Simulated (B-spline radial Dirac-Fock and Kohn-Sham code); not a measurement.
## Atomic oganesson: differential elastic cross section for positrons at 63.1 keV

Model: relativistic (Dirac) partial waves in the static field of the Dirac-Fock atom, without polarisation or absorption potentials. Program: a radial B-spline solver.

The run's input, task.json:

```json
{"items": [{
  "Z": 118,
  "q": 0,
  "cfg": [[1, 0, 2], [2, 0, 2], [2, 1, 6], [3, 0, 2], [3, 1, 6], [3, 2, 10], [4, 0, 2], [4, 1, 6], [4, 2, 10], [4, 3, 14], [5, 0, 2], [5, 1, 6], [5, 2, 10], [5, 3, 14], [6, 0, 2], [6, 1, 6], [6, 2, 10], [7, 0, 2], [7, 1, 6]],
  "A": 295,
  "rrms": 6.1352,
  "do": "elastic",
  "energies": [[63100.0, 1]],
  "theta": [5, 10, 15, 20, 25, 30, 35, 40, 45, 50, 55, 60, 65, 70, 75, 80, 85, 90, 95, 100, 105, 110, 115, 120, 125, 130, 135, 140, 145, 150, 155, 160, 165, 170, 175]
}]}
```

Command: `python xray2_run.py task.json out`

| θ (°) | dσ/dΩ (a₀²/sr) | Sherman function |
| --- | --- | --- |
| 5 | 6.21 | 0.000 |
| 10 | 0.703 | 0.001 |
| 15 | 0.184 | 0.001 |
| 20 | 0.0703 | 0.002 |
| 25 | 0.0333 | 0.003 |
| 30 | 0.0179 | 0.003 |
| 35 | 0.0105 | 0.004 |
| 40 | 0.00654 | 0.005 |
| 45 | 0.00432 | 0.006 |
| 50 | 0.00298 | 0.006 |
| 55 | 0.00214 | 0.007 |
| 60 | 0.00159 | 0.007 |
| 65 | 0.00121 | 0.008 |
| 70 | 0.000943 | 0.008 |
| 75 | 0.000751 | 0.009 |
| 80 | 0.000609 | 0.009 |
| 85 | 0.000503 | 0.009 |
| 90 | 0.000421 | 0.009 |
| 95 | 0.000358 | 0.009 |
| 100 | 0.000308 | 0.009 |
| 105 | 0.000269 | 0.009 |
| 110 | 0.000237 | 0.009 |
| 115 | 0.000211 | 0.009 |
| 120 | 0.000190 | 0.008 |
| 125 | 0.000173 | 0.008 |
| 130 | 0.000159 | 0.007 |
| 135 | 0.000147 | 0.007 |
| 140 | 0.000137 | 0.006 |
| 145 | 0.000130 | 0.005 |
| 150 | 0.000123 | 0.005 |
| 155 | 0.000118 | 0.004 |
| 160 | 0.000114 | 0.003 |
| 165 | 0.000111 | 0.002 |
| 170 | 0.000109 | 0.002 |
| 175 | 0.000108 | 0.001 |

The total elastic cross section is 1.67 a₀², the first transport cross section 0.0118 a₀² and the second, weighted with (3/2) sin²θ, 0.0279 a₀². The mean deflection is ⟨1 − cos θ⟩ = 0.00707, and 0.080 % of the collisions scatter beyond 90°.

Values without a named source are computed, but for edge energies of neutral atoms, which are taken from tables.
